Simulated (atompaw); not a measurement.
astatine (At) PAW (atompaw): all-electron and pseudo phase curves

* Element: At (Z = 85)
* Generator: atompaw 4.2.0.5
* Type: PAW
* Functional: PBEsol
* Relativity: scalar-relativistic
* Frozen core: [Xe] 4f14 5d10
* Valence charge: 7
* Reference configuration: 6s2 6p4.5 (charge +0.5)
* Partial waves: 6s (bound): rc 2.35 bohr; 6s channel at -1.2 Ry: rc 2.35 bohr; 6p (bound): rc 2.35 bohr; 6p channel at 0.5 Ry: rc 2.35 bohr; 6d channel at 0.1 Ry: rc 2.35 bohr; 6d channel at 2.45 Ry: rc 2.35 bohr
* Local potential: bessel scheme, radius 2.15 bohr
* Core correction: smooth core density matched at 1.75 bohr
* Augmentation charge: besselshape compensation charge, radius 2.10 bohr; PAW radius 2.35 bohr; waves and projectors: custom polynom2 7 10 vanderbiltortho

The phase is arctan(r·u′/u) with u = r·R(r), unwrapped; energies in Ry, scanned from -4 to 5 Ry. A pole is an energy at which the radial function vanishes at the test radius. The pseudo phase is shifted by a multiple of π to meet the all-electron one at the reference energy, and phase errors are pseudo minus all-electron; the curves can meet again beyond the range given. Levels narrower than the energy grid can be missing from the lists of poles.

Task: For each channel, where are the poles, and over which energies does the pseudopotential scatter like the atom?

Result:

```csv
channel,radius (bohr),reference energy (Ry),"poles, all-electron","poles, pseudo",unbroken range about the reference energy with phases within 0.05 rad,phase error 1 Ry above the reference energy (rad)
s,2.35,-1.73,-0.30,-0.30,below 2.8,-0.000
p,2.35,-0.77,1.87,1.86,the whole range,+0.000
d,2.35,0.10,-3.10,-0.65,above -0.6,+0.010
```

Note: ghost state, extra bound levels that the all-electron valence spectrum of the same l lacks: d at -9.2 eV. A true bound ghost makes a file unfit for plane-wave use.

Phases in the s channel:

```
E (Ry)  all-electron  pseudo
 -4.00         1.232   1.231
 -3.76         1.200   1.200
 -3.52         1.159   1.158
 -3.28         1.102   1.101
 -3.04         1.018   1.018
 -2.80         0.887   0.886
 -2.56         0.656   0.656
 -2.32         0.228   0.228
 -2.08        -0.395  -0.395
 -1.84        -0.888  -0.888
 -1.60        -1.160  -1.160
 -1.36        -1.313  -1.313
 -1.12        -1.407  -1.407
 -0.88        -1.472  -1.472
 -0.64        -1.520  -1.520
 -0.40        -1.557  -1.557
 -0.16        -1.587  -1.588
  0.08        -1.613  -1.614
  0.32        -1.637  -1.637
  0.56        -1.658  -1.659
  0.80        -1.679  -1.680
  1.04        -1.698  -1.700
  1.28        -1.718  -1.721
  1.52        -1.739  -1.744
  1.76        -1.762  -1.768
  2.00        -1.786  -1.796
  2.24        -1.813  -1.829
  2.48        -1.845  -1.869
  2.72        -1.882  -1.923
  2.96        -1.927  -1.998
  3.20        -1.985  -2.114
  3.44        -2.062  -2.320
  3.68        -2.166  -2.734
  3.92        -2.317  -3.454
  4.16        -2.542  -4.046
  4.40        -2.870  -4.344
  4.64        -3.276  -4.504
  4.88        -3.653  -4.606
```

The atompaw run behind this took 13 s of wall time on one thread (processor not recorded).
